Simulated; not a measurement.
Results of a calculation; reference values are marked as such.
All-electron atom: the lawrencium ion Lr16+ in [Hg] 5f7. Level of theory: non-relativistic Kohn-Sham, exchange-only PBE, spin-polarised, spherical densities, point nucleus; open shells are filled with parallel spins first (spin-orbit coupling, left out, can overturn this in heavy ions); relativity is left out, which matters for an element this heavy (a radial shooting solver on a logarithmic mesh with Libxc functionals).

Radial electron density D(r) = 4 pi r^2 rho(r):

r (bohr)   D(r) (e/bohr)    spin D(r)
0.0005648          2.826  -0.00000723
0.000647           3.646  -0.00000933
0.0007472          4.764   -0.0000122
0.000863           6.204   -0.0000159
0.0009887          7.936   -0.0000204
0.001142           10.26   -0.0000265
0.001319           13.19   -0.0000342
0.001511           16.64   -0.0000435
0.001745           21.15   -0.0000558
0.002015           26.69   -0.0000712
0.002309           32.98   -0.0000895
0.002666           40.87    -0.000114
0.003079           50.08    -0.000144
0.003528           59.96    -0.000179
0.004074           71.53    -0.000227
0.004705           83.89    -0.000289
0.00539            95.82    -0.000367
0.006225           108.0    -0.000477
0.00719            118.8    -0.000631
0.008237           127.0    -0.000837
0.009513           132.5     -0.00115
0.01099            134.4     -0.00159
0.01259            133.2     -0.00218
0.01454            129.8     -0.00303
0.01679            126.4     -0.00414
0.01923            125.7     -0.00542
0.02221            130.1     -0.00690
0.02565            141.3     -0.00826
0.02939            157.0     -0.00895
0.03394            175.6     -0.00816
0.0392             190.3     -0.00417
0.04491            195.9      0.00540
0.05186            191.5       0.0278
0.0599             180.6       0.0754
0.06862            172.0        0.165
0.07925            172.5        0.344
0.09153            183.1        0.662
0.1049             193.6         1.14
0.1211             192.5         1.84
0.1399             174.3         2.67
0.1602             150.9         3.39
0.1851             137.0         3.78
0.2137             141.4         3.47
0.2448             150.6         2.48
0.2828             145.0         1.03
0.3266             116.5       0.0160
0.3741             82.06        0.331
0.4321             58.15         2.49
0.499              53.22         6.08
0.5717             55.73         9.51
0.6603             52.81         11.6
0.7625             41.22         11.3
0.8736             27.58         9.03
1.009              15.87         5.86
1.165              8.411         3.05
1.335              4.260         1.31
1.542              1.778        0.406
1.78              0.5781       0.0880
2.04              0.1467       0.0135
2.356            0.02297     0.000907
2.721           0.002226  -0.00000992
3.117          0.0001486  -0.00000609

D(r) has 5 maxima, at r = 0.0111, 0.0453, 0.112, 0.255, 0.590 bohr, and minima at 0.0185, 0.0732, 0.191, 0.487 bohr, inside which lie 1.89, 11.38, 31.39, 62.19 electrons.

Time and hardware: the calculation behind this took 0.41 s on one thread (processor not recorded).
